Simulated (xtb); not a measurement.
thionyl fluoride (F₂OS), singlet, geometry from GFN2-xTB.

Input for xtb:
```
$ xtb mol.xyz --gfn 0 --etemp 1000 --json

# file mol.xyz
4

O      1.36431422    -0.14953623    -0.37776966
S      0.20253837    -0.00630885     0.40783444
F     -0.66691673     1.26541662    -0.23549748
F     -0.90587522    -1.12127979    -0.15374626
```

Problem. What HOMO-LUMO gap does GFN0-xTB run with xtb 6.7.1 give?

Solution. 4.81 eV

Problem. What total energy (a free energy at this electronic temperature) does GFN0-xTB give?

Solution. -14.2192 Eh

Problem. Predict the partial charges in atom order from GFN0-xTB.

Solution. O1 -0.36, S2 0.72, F3 -0.18, F4 -0.18
